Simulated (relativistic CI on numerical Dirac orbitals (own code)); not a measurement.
# Hyperfine structure of Pa LXV, mass number 231

Calculated at this level of theory: Dirac-Coulomb-Breit CI, orbitals from a KLI potential per configuration, model QED (radiative potential, 1s self-energy scaled to tabulated hydrogen-like ionisation energies), unscaled Slater integrals (own radial code, finite nucleus).

Configurations in the expansion (outside the closed core [Ne]): 3s²3p⁶3d⁹, 3s²3p⁵3d¹⁰, 3s3p⁶3d¹⁰, 3s²3p⁶3d⁸4s, 3s²3p⁶3d⁸4p, 3s²3p⁴3d¹⁰4s, 3s²3p⁶3d⁸4d, 3s²3p⁵3d⁹4s, 3s²3p⁴3d¹⁰4p, 3s²3p⁶3d⁸4f, 3s²3p⁴3d¹⁰4d, 3s²3p⁵3d⁹4p, 3s3p⁵3d¹⁰4s, 3s²3p⁶3d⁷4s², 3s3p⁵3d¹⁰4p, 3s²3p⁵3d⁹4d. Levels of other configurations are missing.

Nuclear spin I = 3/2, μ = 1.99 μN, Q = -1.72 b (tables of Stone and Pyykkö). The electronic factors are computed for point nuclear moments, without core polarisation or the Bohr-Weisskopf and QED corrections.

| Level | E (eV) | A (GHz) | B (GHz) |
| --- | --- | --- | --- |
| 3s²3p⁶3d⁹ ²D5/2 | 0.00 | 105.8 | 286 |
| 3s²3p⁶3d⁹ ²D3/2 | 180.13 | 283.4 | 258 |
| 3s²3p⁵3d¹⁰ ²P°3/2 | 689.03 | 531.6 | 1450 |
| 3s²3p⁵3d¹⁰ ²P°1/2 | 1568.83 | 7303 |  |
| 3s3p⁶3d¹⁰ ²S1/2 | 1908.37 | 21420 |  |
| 3s²3p⁶3d⁸4s ⁴F9/2 | 2680.40 | 949.9 | 216 |
| 3s²3p⁶3d⁸4s ²F7/2 | 2684.58 | -737 | 200 |
| 3s²3p⁶3d⁸4s ²S1/2 | 2721.82 | 7695 |  |

Levels with J = 0, under 50 % of one LS term, or S terms without an open s electron are left out. Small factors come from cancelling terms and can be off by tens of per cent or more.

At this charge energies of transitions that change n are usually good to better than 1 %, and those within a shell (Δn = 0) to a few per cent.

(1) Give the hyperfine levels of 3s²3p⁶3d⁹ ²D5/2 relative to its centre of gravity.

## Answers

(1) With K = F(F + 1) − I(I + 1) − J(J + 1), E = AK/2 + B[¾K(K + 1) − I(I + 1)J(J + 1)]/[2I(2I − 1)J(2J − 1)]: F = 1: -355.3, F = 2: -372.2, F = 3: -183.5, F = 4: 468 GHz.

LS names give the leading component of a level, which can be under half, so a name can repeat, a term be missing and a line seem to break the LS rules.

Run time: the calculation behind this took 0.9 s on one thread (processor not recorded).
